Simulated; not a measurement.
Species: Md4+. Configuration: [Hg] 5f11 6p4 6f2 (not the ground configuration).

Calculated with a radial shooting solver on a logarithmic mesh with Libxc functionals: Dirac Kohn-Sham, BLYP, spin-unpolarised, spherical densities, point nucleus; open shells are shared between the two j in proportion to 2j + 1.

Energy parts (hartree):
total: -35851.9615
kinetic: 46882.3800
electron-nucleus: -95120.9155
Hartree: 12958.3314
exchange-correlation: -571.7574

Orbitals (lengths in bohr, moments of r in powers of bohr):
| orbital | occ. | eigenvalue (hartree) | <r^2> | <r> | <r^4> |
|---|---|---|---|---|---|
| 1s1/2 | 2 | -5377.106 | 0.0001977 | 0.01177 | 1.160e-07 |
| 2s1/2 | 2 | -1043.568 | 0.002867 | 0.04852 | 0.00001496 |
| 2p1/2 | 2 | -1008.564 | 0.001932 | 0.03875 | 8.310e-06 |
| 2p3/2 | 4 | -781.7606 | 0.003089 | 0.05031 | 0.00001881 |
| 3s1/2 | 2 | -272.6171 | 0.01867 | 0.1271 | 0.0005326 |
| 3p1/2 | 2 | -256.8497 | 0.01662 | 0.1188 | 0.0004444 |
| 3p3/2 | 4 | -203.3116 | 0.02264 | 0.1394 | 0.0008031 |
| 3d3/2 | 4 | -179.5843 | 0.01678 | 0.1196 | 0.0004956 |
| 3d5/2 | 6 | -169.4042 | 0.01835 | 0.1255 | 0.0005824 |
| 4s1/2 | 2 | -74.71532 | 0.08501 | 0.2741 | 0.01034 |
| 4p1/2 | 2 | -67.45032 | 0.08389 | 0.2711 | 0.01030 |
| 4p3/2 | 4 | -52.84929 | 0.1094 | 0.3103 | 0.01736 |
| 4d3/2 | 4 | -41.69542 | 0.1063 | 0.3037 | 0.01726 |
| 4d5/2 | 6 | -39.12522 | 0.1139 | 0.3148 | 0.01977 |
| 4f5/2 | 6 | -24.42477 | 0.1025 | 0.2970 | 0.01815 |
| 4f7/2 | 8 | -23.70647 | 0.1060 | 0.3023 | 0.01935 |
| 5s1/2 | 2 | -19.00158 | 0.3452 | 0.5555 | 0.1663 |
| 5p1/2 | 2 | -15.99724 | 0.3675 | 0.5718 | 0.1915 |
| 5p3/2 | 4 | -12.17050 | 0.4793 | 0.6534 | 0.3263 |
| 5d3/2 | 4 | -7.84670 | 0.5733 | 0.7107 | 0.4895 |
| 5d5/2 | 6 | -7.28054 | 0.6176 | 0.7378 | 0.5691 |
| 5f5/2 | 4.71429 | -2.47435 | 1.099 | 0.9650 | 2.167 |
| 5f7/2 | 6.28571 | -2.38337 | 1.152 | 0.9876 | 2.388 |
| 6s1/2 | 2 | -4.43316 | 1.565 | 1.186 | 3.445 |
| 6p1/2 | 1.33333 | -3.48152 | 1.863 | 1.291 | 4.973 |
| 6p3/2 | 2.66667 | -2.77797 | 2.507 | 1.499 | 8.982 |
| 6f5/2 | 0.857143 | -0.74550 | 12.35 | 3.316 | 225.5 |
| 6f7/2 | 1.14286 | -0.73871 | 12.64 | 3.355 | 235.4 |

The highest occupied level is 6f7/2 at -20.101 eV. Summed over all electrons, <r^2> = 62.80 bohr^2, which gives a Langevin (diamagnetic) susceptibility term of -49.7 x 10^-6 cm^3/mol. The density falls to 0.001 e/bohr^3 at r = 4.71 bohr.

Time and hardware: the calculation behind this took 0.23 s of wall time on one thread (processor not recorded).
